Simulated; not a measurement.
A set of 12 reactions (redistribution), with CCSD(T)/CBS values in kJ/mol:

| reaction | ΔE |
| --- | --- |
| `B[SiH](B)O` + `O[SiH2]B(F)F` → `B[SiH](B)F` + `O[SiH2]B(O)F` | -36.6 |
| `OB(Cl)C[SiH3]` + `C[S][AlH][Cl]` → `CSB(O)Cl` + `[SiH3][CH2][AlH][Cl]` | 47.5 |
| `[BH2][SnH]([Cl])[O]C` + `[SiH3][GaH][Cl]` → `C[O][SnH]([Cl])[Cl]` + `[BH2][GaH][SiH3]` | 43.7 |
| `[OH][Ga]([F])[Br]` + `B[CH2][AlH][CH3]` → `[BH2][Ga]([OH])[F]` + `[CH3][AlH][CH2]Br` | 215.1 |
| `N[SiH]([SiH3])CCl` + `O[SiH](F)[SiH3]` → `N[SiH2]CCl` + `O[SiH](F)[SiH2][SiH3]` | -12.1 |
| `O[SiH2]B(F)Cl` + `[OH][Mg][O][SiH3]` → `O[SiH2]B(O)F` + `[SiH3][O][Mg][Cl]` | -128.3 |
| `C=C[SiH](O)Cl` + `O=CC[SiH3]` → `O=CC[SiH](O)Cl` + `C=C[SiH3]` | -4.0 |
| `[OH][GaH][GaH2]` + `N[SiH2]F` → `[GaH2][GaH2]` + `N[SiH](O)F` | -41.6 |
| `BN[SiH2]C=C` + `CO[SiH2][SiH2]Cl` → `BN[SiH2]OC` + `C=C[SiH2][SiH2]Cl` | -16.9 |
| `C[SiH](O)CS` + `N[C@@H](F)[Si@@H](O)F` → `C[SiH](N)CS` + `O[C@@H](F)[Si@H](O)F` | 67.8 |
| `[SiH3]C#C[SiH2]Cl` + `F[Si](F)(Cl)I` → `F[SiH2]C#C[SiH2]Cl` + `F[SiH](Cl)I` | 9.9 |
| `N[SiH]([SiH3])CCl` + `[SH][GeH3]` → `N[SiH]([SiH3])S` + `Cl[CH2][GeH3]` | -7.4 |

Computed with an electronic-structure code on PBE0-D4/def2-TZVP structures; ΔE is electronic, products minus reactants. CBS: MP2 limit from def2 TZ/QZ plus the TZ coupled-cluster correction, frozen cores. This one scheme is used for every species. DFT in def2-TZVPP. def2 core potentials past Kr. For Br, Ga, Ge, I, Mg, Sn outer-core shells are correlated without core-valence functions, which leaves a few kJ/mol of doubt a bond. Scalar relativity is left out up to krypton. One conformer a species, not always the lowest.

**Question.** Give the mean, mean absolute and largest difference (level minus CCSD(T)/CBS, kJ/mol) for: r2SCAN-D4, PBE0-D4, ωB97X-V, ωB97M-V, B2PLYP, PBE, r2SCAN, PBE0, MP2/def2-TZVPP, SCS-MP2/def2-TZVPP, HF/def2-QZVPP, MP2/def2-QZVPP, SCS-MP2/def2-QZVPP, HF/CBS(def2). (Best estimate.)

**Answer.** The calculation gave: 
```csv
level,mean,mean absolute,largest
r2SCAN-D4,0.2,3.4,14.1
PBE0-D4,-0.1,2.8,8.0
ωB97X-V,0.2,1.7,-4.8
ωB97M-V,0.3,2.4,5.4
B2PLYP,0.9,2.2,5.7
PBE,-0.4,2.3,6.2
r2SCAN,0.2,3.3,13.9
PBE0,-0.3,2.6,7.9
MP2/def2-TZVPP,2.4,3.1,14.5
SCS-MP2/def2-TZVPP,1.9,2.4,9.7
HF/def2-QZVPP,0.0,7.3,-27.3
MP2/def2-QZVPP,1.7,2.6,11.4
SCS-MP2/def2-QZVPP,1.3,1.9,6.4
HF/CBS(def2),0.0,7.3,-27.3
```

The largest T1 diagnostic in the set is 0.015, for `[OH][GaH][GaH2]` (customary mark 0.02).

CCSD(T)/CBS is a level of theory with its own doubt, and the functionals carry their triple-zeta basis error, so these figures describe this set and don't rank the functionals.

Wall times of runs on species here (5 to 14 atoms): PBE0-D4/def2-TZVPP single point (46 runs), 1.5 to 19 s each; wB97X-V/def2-TZVPP single point (46 runs), 4 to 43 s each; wB97M-V/def2-TZVPP single point (46 runs), 6 to 60 s each; MP2/def2-QZVPP single point (42 runs), 7.5 s to 1.7 min each; PBE0-D4/def2-TZVP relaxation (46 runs), 8.5 s to 7.6 min each; PBE0-D4/def2-TZVP vibrational analysis (37 runs), 33 s to 7 min each. They ran on 2 to 4 threads of various AMD EPYC, Arm Neoverse and Intel Xeon processors (where recorded). Some hosts were shared, and the program was a development build.
